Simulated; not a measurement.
Start from `C=COC[SiH3]` and change one element to get `C=CSC[SiH3]`.

PBE0-D4/def2-TZVP geometries, multiplicity 1. Each molecule was computed in one conformer, which needn't be the lowest.

```json
{"property": "HOMO energy (PBE/def2-TZVPP) / eV", "`C=COC[SiH3]`": "-5.65"}
{"property": "HOMO energy (B3LYP/def2-TZVPP) / eV", "`C=COC[SiH3]`": "-6.62"}
{"property": "LUMO energy (PBE/def2-TZVPP) / eV", "`C=COC[SiH3]`": "-0.25"}
{"property": "LUMO energy (ωB97M-V/def2-TZVPP) / eV", "`C=COC[SiH3]`": "2.13"}
{"property": "HOMO–LUMO gap (ωB97M-V/def2-TZVPP) / eV", "`C=COC[SiH3]`": "11.23"}
{"property": "HOMO–LUMO gap (PBE0/def2-TZVPP) / eV", "`C=COC[SiH3]`": "7.45"}
```

**Question.** What does the change do to each property? (Estimate.)

**Answer.** The program gave:
| property | `C=CSC[SiH3]` | shift |
| --- | --- | --- |
| HOMO energy (PBE/def2-TZVPP) / eV | -5.12 | 0.53 |
| HOMO energy (B3LYP/def2-TZVPP) / eV | -5.97 | 0.65 |
| LUMO energy (PBE/def2-TZVPP) / eV | -1.16 | -0.91 |
| LUMO energy (ωB97M-V/def2-TZVPP) / eV | 1.74 | -0.39 |
| HOMO–LUMO gap (ωB97M-V/def2-TZVPP) / eV | 10.01 | -1.22 |
| HOMO–LUMO gap (PBE0/def2-TZVPP) / eV | 5.97 | -1.48 |

With PBE0 the HOMO rises by 0.67 eV and the LUMO falls by 0.82 eV, so the gap narrows by about 1.49 eV. PBE moves the HOMO by 0.53 eV and ωB97M-V by 0.83 eV.

Positive LUMOs are unbound, so they and the gaps depend on the basis.

B3LYP here is the variant with VWN-RPA as its local correlation; programs differ in this.

Wall times of runs on species here (13 atoms): PBE0-D4/def2-TZVPP single point (2 runs), 2.5 to 4.8 s each; B97M-V/def2-TZVPP single point, 9.5 s; wB97M-V/def2-TZVPP single point (2 runs), 8 to 12 s each; PBE0-D4/def2-TZVP relaxation (2 runs), 19 to 27 s each; PBE0-D4/def2-TZVP vibrational analysis, 2.9 min. They ran on 4 threads of Arm Neoverse V2 or Intel Xeon 6975P-C. The hosts were shared, and the program was a development build.
